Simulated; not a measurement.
Reactions of `C[SiH2]C[SiH3]`.

Calculated with an electronic-structure code (gas phase, PBE0-D4/def2-TZVP geometries, no zero-point term in ΔE). CBS: MP2 limit from def2 TZ/QZ plus the TZ coupled-cluster correction, frozen cores. This one scheme is used for every species, atoms too. For atomizations the MP2-based limit and the directly extrapolated one differ by several kJ/mol either way, and by 10 to 25 for some Ge, Se and Sn compounds, so smaller differences from it don't rank the levels. Double bonds are as drawn, so ΔE can hold a change between cis and trans. Functionals use def2-TZVPP. No spin–orbit coupling; open shells (•) take unrestricted orbitals. Spin–orbit coupling would lower the free atoms: a little for C, Si. Elements past krypton have def2 core potentials. For Te outer-core shells are correlated without core-valence functions, so the limit isn't a true one: a few kJ/mol of doubt a bond, and 10 to 20 or more in all where bonds break to atoms. Each species was taken in one conformer, which may not be the lowest.

```csv
reaction,CCSD(T)/CBS(def2) (kcal/mol)
`C[SiH2]C[SiH3]` + H₂S → `C[SiH2]CS` + SiH₄,14.1
`C[SiH2]C[SiH3]` + `OC(O)[SiH2]Cl` → `[SiH3]C[SiH2]Cl` + `C[SiH2]C(O)O`,?
`C[SiH2]C[SiH3]` + H₂Te → `[SiH3]C[SiH2][TeH]` + CH₄,?
`C[SiH2]C[SiH3]` → 2 C• + 10 H• + 2 Si•,1145.5
`C[SiH2]C[SiH3]` + `F/C=C/Cl` → `F/C(=C/Cl)C[SiH3]` + `C[SiH3]`,5.5
`C[SiH2]C[SiH3]` → `C[SiH2]C` + `[SiH2]`,?
`C[SiH2]C[SiH3]` → `[CH2][SiH3]`• + `C[SiH2]`•,93.6
`C[SiH2]C[SiH3]` + `BN[SiH](C)C` → `BN([SiH2]C)[SiH](C)C` + `C[SiH3]`,-11.0
`C[SiH2]C[SiH3]` + `OB(O)O` → `OB(O)OC[SiH3]` + `C[SiH3]`,32.0
`C[SiH2]C[SiH3]` → `C[SiH2][SiH2]C`,1.9
```

Task: Fill in the missing values. (Best estimate.)

Result: The calculation gave: `C[SiH2]C[SiH3]` + `OC(O)[SiH2]Cl` → `[SiH3]C[SiH2]Cl` + `C[SiH2]C(O)O`: -1.4 kcal/mol; `C[SiH2]C[SiH3]` + H₂Te → `[SiH3]C[SiH2][TeH]` + CH₄: -17.5 kcal/mol; `C[SiH2]C[SiH3]` → `C[SiH2]C` + `[SiH2]`: +57.3 kcal/mol.

Largest T1 diagnostic: 0.014, for `[SiH2]`.

Wall times of runs on species here (3 to 21 atoms): PBE0-D4/def2-TZVPP single point (22 runs), 0.25 to 9 s each on 2 to 4 threads, plus one NVIDIA H100 GPU for 3 of the runs; PBE0-D4/def2-TZVP vibrational analysis (14 runs), 0.9 s to 3.5 min each on 2 to 4 threads. They ran on various AMD EPYC, Arm Neoverse and Intel Xeon processors (where recorded). Some hosts and some GPUs were shared with other jobs. The program was a development build.
